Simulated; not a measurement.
A set of 12 reactions (isomerisation), with CCSD(T)/CBS values in kJ/mol:

| reaction | ΔE |
| --- | --- |
| `O=COCF` → `O/C=C(\O)F` | 79.2 |
| `CC([SeH])=C=N` → `C=C[Se]C=N` | -6.4 |
| `S=C=[N][GeH3]` → `N#C[S][GeH3]` | 30.6 |
| `OB/C=N/CS` → `CSC(=N)BO` | -52.4 |
| `[SiH3]C[O][AlH][SiH3]` → `C[O][AlH][SiH2][SiH3]` | -29.1 |
| `CC1[SiH2]S1` → `CC[Si]S` | 18.9 |
| `[CH3][Al]([NH2])[Cl]` → `C[NH][AlH][Cl]` | 90.4 |
| `CC(=N)[SiH3]` → `C[SiH2]C=N` | -19.7 |
| `O[SiH](O)CF` → `O[SiH2]OCF` | 38.0 |
| `OC(O)(F)N[SiH3]` → `NC(O)(O)[SiH2]F` | -72.7 |
| `CN=CC(C)=N` → `C=C(C)NC=N` | -10.3 |
| `F/C=C1\CS1` → `FCC1=CS1` | 94.1 |

Isolated molecules relaxed with PBE0-D4/def2-TZVP; ΔE leaves out vibrations. CBS: MP2 limit from def2 TZ/QZ plus the TZ coupled-cluster correction, frozen cores. This one scheme is used for every species. Double bonds are as drawn, so ΔE can hold a change between cis and trans. Functionals use def2-TZVPP. B3LYP here is the variant with VWN-RPA as its local correlation; programs differ in this. For Ge, Se outer-core shells are correlated without core-valence functions, which leaves a few kJ/mol of doubt a bond. Scalar relativity is left out up to krypton. One conformer a species, not always the lowest.

Task: Give the mean, mean absolute and largest difference (level minus CCSD(T)/CBS, kJ/mol) for: PBE-D4, r2SCAN-D4, PBE0-D4, B3LYP-D4, r2SCAN, PBE0, HF/def2-TZVPP, MP2/def2-TZVPP, CCSD/def2-TZVPP, CCSD(T)/def2-TZVPP, HF/def2-QZVPP, MP2/def2-QZVPP, SCS-MP2/def2-QZVPP, HF/CBS(def2). (An estimate is asked.)

Result: the program gave:
```tsv
level	mean	mean absolute	largest
PBE-D4	0.5	7.6	15.8
r2SCAN-D4	3.8	9.0	21.2
PBE0-D4	1.8	7.7	14.7
B3LYP-D4	1.2	6.0	14.7
r2SCAN	3.9	8.9	21.4
PBE0	2.1	7.4	14.6
HF/def2-TZVPP	5.2	11.2	25.6
MP2/def2-TZVPP	3.2	4.4	13.3
CCSD/def2-TZVPP	1.3	4.8	9.5
CCSD(T)/def2-TZVPP	1.4	3.6	8.3
HF/def2-QZVPP	5.1	11.1	26.0
MP2/def2-QZVPP	2.4	4.4	16.0
SCS-MP2/def2-QZVPP	2.2	3.9	10.4
HF/CBS(def2)	5.1	11.1	26.1
```

The largest T1 diagnostic in the set is 0.015, for `S=C=[N][GeH3]` (customary mark 0.02).

CCSD(T)/CBS is a level of theory with its own doubt, and the functionals carry their triple-zeta basis error, so these figures describe this set and don't rank the functionals.

Wall-clock times of runs on species here (7 to 14 atoms): PBE-D4/def2-TZVPP single point (24 runs), 1.4 to 7 s each on 2 to 4 threads; B3LYP-D4/def2-TZVPP single point (24 runs), 2.9 to 13 s each on 2 to 4 threads; r2SCAN-D4/def2-TZVPP single point (24 runs), 2.6 to 12 s each on 2 to 4 threads; MP2/def2-QZVPP single point (21 runs), 15 to 59 s each on 2 to 4 threads; PBE0-D4/def2-TZVP relaxation (24 runs), 13 s to 3.4 min each on 2 to 4 threads, plus one NVIDIA H100 GPU for one of the runs; PBE0-D4/def2-TZVP vibrational analysis (12 runs), 89 s to 6.8 min each on 2 to 4 threads. They ran on various AMD EPYC, Arm Neoverse and Intel Xeon processors (where recorded). Some hosts and some GPUs were shared, and the program was a development build.
